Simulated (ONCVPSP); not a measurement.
## Pseudopotential generation for polonium: ONCV, PBEsol, scalar-relativistic.

```json
{
 "Element": "polonium (Po)",
 "Generator": "ONCVPSP 4.0.1",
 "Type": "optimised norm-conserving Vanderbilt (ONCV)",
 "Functional": "PBEsol",
 "Relativity": "scalar-relativistic",
 "Frozen core": "[Kr] 4d10 4f14 5s2",
 "Valence charge": "22",
 "Reference configuration": "5p6 5d10 6s2 6p4",
 "Partial waves": "6s: rc 1.40 bohr, ncon 4, nbas 8, qcut 4.6 1/bohr, 2 projectors, debl 1.2 Ha; 5p+6p: rc 1.55 bohr, ncon 4, nbas 7, qcut 9.6 1/bohr, 2 projectors; 5d: rc 1.20 bohr, ncon 4, nbas 7, qcut 8.4 1/bohr, 2 projectors, debl 3.6 Ha; f scattering state at 0.36 Ha: rc 1.25 bohr, ncon 3, nbas 8, qcut 9.4 1/bohr, 2 projectors, debl 3.3 Ha",
 "Local potential": "polynomial inside 1.05 bohr (lpopt 5, dvloc0 3 Ha)",
 "Core correction": "Teter function, fcfact 5.25, rcfact 1.4"
}
```

Problem. Does this generation succeed?

Solution. No. ONCVPSP 4.0.1 stopped with "optimize: ERROR ps0norm > uunorm, code will stop": the continuity conditions at rc already need more norm inside rc than the all-electron wave has, so norm conservation cannot be met. It happened in the s channel.

Time and hardware: the ONCVPSP run behind this lasted 0.28 s of wall time on one thread (processor not recorded).
